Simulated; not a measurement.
Po69+, configuration [Ne] 3s2 3p3. Calculated with a radial shooting solver on a logarithmic mesh with Libxc functionals: scalar-relativistic Kohn-Sham, BLYP, spin-unpolarised, spherical densities, finite nucleus; Fermi nuclear charge, rms radius 5.5628 fm.

Normalised radial functions P(r) = r R(r), r in bohr:

```
   r/bohr * 2p, o 3d, + 4s (the largest magnitude, 3.97, reaches the edge; | marks zero, & curves that meet)
0.0007532                             & +
0.0009499                             & +
 0.001198                             & +
 0.001523                             &  +
 0.001921                             o* +
 0.002422                             o* +
 0.003055                             o*  +
 0.003852                             o * +
 0.004858                             o *  +
 0.006127                             o   *+
 0.007788                             o   +*
 0.009822                             o   +  *
  0.01239                             o  +      *
  0.01562                             |&           *
   0.0197                            +|o               *
  0.02484                          +  | o                  *
  0.03133                       +     |   o                   *
  0.03983                      +      |     o                    *
  0.05023                       +     |        o                 *
  0.06335                          +  |           o            *
  0.07989                             |  +            o   *
   0.1007                             |       +    *     o
   0.1271                             |      *  +        o
   0.1602                             |  * +          o
   0.2037                        +    |*         o
   0.2569               +             *     o
    0.324              +              * o
   0.4086                   +         *o
   0.5152                         +   &
   0.6498                            +&
   0.8195                             &
```

2p: eigenvalue -20189 eV, 0 radial nodes, <r> = 0.0589 bohr, 90 % of the charge inside 0.0959 bohr. 3d (empty): eigenvalue -7828.3 eV, 0 radial nodes, <r> = 0.138 bohr, 90 % of the charge inside 0.210 bohr. 4s (empty): eigenvalue -4832.0 eV, 3 radial nodes at r = 0.0179, 0.0715, 0.181 bohr, <r> = 0.296 bohr, 90 % of the charge inside 0.418 bohr.

The calculation behind this took 0.06 s of wall time on one thread (processor not recorded).
